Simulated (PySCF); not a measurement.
# Static response to an electric field

Compound: C6H9N.
Atom-mapped SMILES: `[N:1]#[C:2][CH:3]1[CH2:4][CH2:5][CH2:6][CH2:7]1` (hydrogens: H8 on C3; H9, H10 on C4; H11, H12 on C5; H13, H14 on C6; H15, H16 on C7)

Cartesian coordinates in Å at the GFN2-xTB level; atoms count from 1:
```
atom  x, y, z in Å
N1     2.7468    0.6256   -1.5667
C2     1.9982    0.4696   -0.7162
C3     1.0339    0.2669    0.3351
C4    -0.1565    1.2404    0.1741
C5    -1.2690    0.3860   -0.4277
C6    -1.0808   -0.9592    0.2664
C7     0.4355   -1.1594    0.2500
H8     1.5440    0.4303    1.2892
H9     0.1002    2.0960   -0.4503
H10   -0.4589    1.6101    1.1547
H11   -2.2560    0.8143   -0.2600
H12   -1.1156    0.2741   -1.5024
H13   -1.4422   -0.8971    1.2946
H14   -1.6068   -1.7700   -0.2346
H15    0.7397   -1.6300   -0.6871
H16    0.7800   -1.7887    1.0694
```

Level: wB97X-D/def2-SVPD (PySCF), static field, nuclei fixed, core orbitals frozen in the response. The polarisability tensor in these axes (au):

```
x   77.06  2.60 -7.68
y    2.60 66.36 -2.72
z   -7.68 -2.72 65.94
```

Q: What are the eigenvalues, a third of the trace, and Δα (Δα² = ½Σ(αi − αj)² over the three pairs)?

A: Principal values 61.64, 65.91 and 81.80 au; mean 69.78 au = 10.34 Å³ = 11.51 × 10⁻⁴⁰ C²·m²/J; Δα = 18.40 au (26 % of the mean).

Q: What is the dipole moment, and where does it point?

A: (-3.24, -0.69, 2.88) D, 4.39 D in size, pointing from the negative to the positive side. Measured along this direction, the outermost atoms are N1 at the negative end and H13 at the positive end.

Q: What would n − 1 = 2πNα be for an ideal gas of these molecules at 500 K and 1 atm, electronic part alone?

A: N = p/kT = 1.4678 × 10¹⁹ cm⁻³, so n − 1 = 2π × N × 10.34 × 10⁻²⁴ cm³ = 954 × 10⁻⁶ at long wavelengths, for an ideal gas.

Q: Traceless (Buckingham) quadrupole moment about the centre of nuclear charge: eigenvalues?

A: -14.76, 6.75, 8.01 D·Å. The values depend on the origin, since the dipole doesn't vanish. The electronic extent ⟨r²⟩ about the same centre is 755 bohr², a root-mean-square distance of 2.02 Å for the 52 electrons.

Q: In a dilute gas of rigid molecules at 400 K, how does the orientational term μ²/3kT compare with the electronic polarisability?

A: In Gaussian units μ²/3kT = 116.22 Å³ against 10.34 Å³, a ratio of 11.24; the Debye molar polarisation (4π/3)N_A(α + μ²/3kT) is 319.3 cm³/mol, leaving out the vibrational part.

Q: Find the Langevin capture rate constant for NO+ (29.998 u) meeting this molecule (95.073 u), k = 2.342 × 10⁻⁹ cm³/s × √(α in Å³ / reduced mass in u).

A: The reduced mass is 22.80 u, so k = 1.58 × 10⁻⁹ cm³/s. The formula leaves out the permanent dipole, which adds to the capture rate.

Q: Molar refractivity from α?

A: Lorentz–Lorenz: R = (4π/3)N_A α = 2.5225 cm³/(mol·Å³) × 10.34 Å³ = 26.1 cm³/mol, in the limit of long wavelengths.

The structure is a single GFN2-xTB conformer in the gas phase; no vibrational or solvent corrections.

Run time: the TDDFT wB97X-D/def2-SVPD run behind this (16 atoms in its input) took 57 s (wall time) on one thread (processor not recorded).
